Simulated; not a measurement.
Values are calculated unless marked as measured or tabulated.
Bh V, 103 electrons, occupied as [Rn] 5f14 6d3 (the NIST ground configuration).

Level of theory: Dirac Kohn-Sham, PBEsol, spin-unpolarised, spherical densities, finite nucleus; open shells are shared between the two j in proportion to 2j + 1; Fermi nuclear charge, rms radius 5.97 fm (estimated from 0.836 A^(1/3) + 0.57 fm) (a radial shooting solver on a logarithmic mesh with Libxc functionals).

Energy parts (hartree):
| part | energy |
|---|---|
| total | -41779.8071 |
| kinetic | 56835.6363 |
| electron-nucleus | -112968.0012 |
| Hartree | 14982.3543 |
| exchange-correlation | -629.7964 |

Orbitals (lengths in bohr, moments of r in powers of bohr):
| orbital | occ. | eigenvalue (hartree) | <r^2> | small-component weight |
|---|---|---|---|---|
| 1s1/2 | 2 | -6219.367 | 0.0001653 | 1.83e-01 |
| 2s1/2 | 2 | -1237.180 | 0.002368 | 4.47e-02 |
| 2p1/2 | 2 | -1202.739 | 0.001555 | 4.52e-02 |
| 2p3/2 | 4 | -894.5555 | 0.002705 | 3.52e-02 |
| 3s1/2 | 2 | -328.0209 | 0.01552 | 1.56e-02 |
| 3p1/2 | 2 | -311.4410 | 0.01364 | 1.57e-02 |
| 3p3/2 | 4 | -237.7207 | 0.01962 | 1.27e-02 |
| 3d3/2 | 4 | -211.6782 | 0.01443 | 1.26e-02 |
| 3d5/2 | 6 | -198.3660 | 0.01597 | 1.20e-02 |
| 4s1/2 | 2 | -92.07515 | 0.07009 | 6.00e-03 |
| 4p1/2 | 2 | -84.10632 | 0.06838 | 5.92e-03 |
| 4p3/2 | 4 | -63.49628 | 0.09299 | 4.78e-03 |
| 4d3/2 | 4 | -51.01661 | 0.08909 | 4.56e-03 |
| 4d5/2 | 6 | -47.53106 | 0.09628 | 4.31e-03 |
| 4f5/2 | 6 | -31.10183 | 0.08408 | 3.97e-03 |
| 4f7/2 | 8 | -30.09696 | 0.08729 | 3.86e-03 |
| 5s1/2 | 2 | -23.71920 | 0.2768 | 2.20e-03 |
| 5p1/2 | 2 | -20.26136 | 0.2900 | 2.09e-03 |
| 5p3/2 | 4 | -14.58409 | 0.3935 | 1.64e-03 |
| 5d3/2 | 4 | -9.53619 | 0.4567 | 1.40e-03 |
| 5d5/2 | 6 | -8.71389 | 0.4961 | 1.31e-03 |
| 6s1/2 | 2 | -5.08760 | 1.235 | 5.92e-04 |
| 6p1/2 | 2 | -3.93926 | 1.452 | 5.03e-04 |
| 5f5/2 | 6 | -2.92924 | 0.7877 | 8.60e-04 |
| 6p3/2 | 4 | -2.89552 | 2.105 | 3.47e-04 |
| 5f7/2 | 8 | -2.77823 | 0.8302 | 8.22e-04 |
| 6d3/2 | 1.2 | -1.60346 | 3.536 | 2.01e-04 |
| 6d5/2 | 1.8 | -1.51526 | 3.889 | 1.83e-04 |
| 7s1/2 | 0 | -1.50209 | 6.205 | 1.26e-04 |
| 7p1/2 | 0 | -1.20859 | 7.912 | 1.01e-04 |
| 7p3/2 | 0 | -1.02122 | 10.65 | 7.94e-05 |
| 7d3/2 | 0 | -0.68360 | 18.07 | 5.30e-05 |
| 6f5/2 | 0 | -0.64363 | 13.12 | 5.05e-05 |
| 6f7/2 | 0 | -0.63822 | 13.44 | 5.01e-05 |

The highest occupied level is 6d5/2 at -41.232 eV. Summed over all electrons, <r^2> = 47.01 bohr^2, which gives a Langevin (diamagnetic) susceptibility term of -37.2 x 10^-6 cm^3/mol.

Run time: the calculation behind this took 0.22 s on one thread (processor not recorded).
